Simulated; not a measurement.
Species: Ru V. Configuration: [Ar] 3d10 4s1 4p6 4d5 (not the ground configuration). Calculated with a radial shooting solver on a logarithmic mesh with Libxc functionals: scalar-relativistic Kohn-Sham, PW91, spin-polarised, spherical densities, point nucleus; open shells are filled with parallel spins first (spin-orbit coupling, left out, can overturn this in heavy ions).

Normalised radial functions P(r) = r R(r), r in bohr:

r,3d down
0.00169,0.0000
0.002521,0.0000
0.003731,0.0001
0.005566,0.0004
0.008237,0.0012
0.01229,0.0035
0.01819,0.0103
0.02713,0.0296
0.04015,0.0791
0.0599,0.1999
0.08864,0.4450
0.1322,0.8641
0.1957,1.3533
0.292,1.6337
0.4321,1.3973
0.6446,0.7596
0.954,0.2327
1.423,0.0307
2.106,0.0014
3.142,0.0000
4.65,0.0000

3d down: eigenvalue -328.57 eV, 0 radial nodes, <r> = 0.383 bohr, 90 % of the charge inside 0.609 bohr.

The calculation behind this took 0.21 s (wall time) on one thread of Arm Neoverse V1. The host was shared with other jobs, which can slow a run.
